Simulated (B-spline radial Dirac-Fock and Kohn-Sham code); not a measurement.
**X-ray form factors of protactinium in several charge states**

Model: relativistic Hartree-Fock (Dirac-Fock) wave functions, averaged over the configuration. Program: a radial finite-basis atomic code.

Configurations: Pa³³⁺ [Kr] 4d10 4f12; Pa³⁴⁺ [Kr] 4d10 4f11; Pa³⁶⁺ [Kr] 4d10 4f9; Pa³⁷⁺ [Kr] 4d10 4f8; Pa³⁹⁺ [Kr] 4d10 4f6. The first column is f₀ of Pa³³⁺, the others are differences from it.

| s (Å⁻¹) | Pa³³⁺ | Δ Pa³⁴⁺ | Δ Pa³⁶⁺ | Δ Pa³⁷⁺ | Δ Pa³⁹⁺ |
| --- | --- | --- | --- | --- | --- |
| 0 | 58.000 | -1.000 | -3.000 | -4.000 | -6.000 |
| 0.1 | 57.671 | -0.986 | -2.959 | -3.947 | -5.923 |
| 0.2 | 56.701 | -0.945 | -2.840 | -3.791 | -5.697 |
| 0.3 | 55.138 | -0.879 | -2.652 | -3.544 | -5.339 |
| 0.4 | 53.055 | -0.795 | -2.407 | -3.222 | -4.872 |
| 0.5 | 50.549 | -0.697 | -2.122 | -2.848 | -4.326 |
| 0.7 | 44.701 | -0.487 | -1.503 | -2.032 | -3.128 |
| 0.9 | 38.469 | -0.292 | -0.923 | -1.262 | -1.985 |
| 1.1 | 32.589 | -0.141 | -0.466 | -0.650 | -1.060 |
| 1.4 | 25.381 | -0.010 | -0.056 | -0.093 | -0.196 |

Values without a named source are computed, but for edge energies of neutral atoms, which are taken from tables.
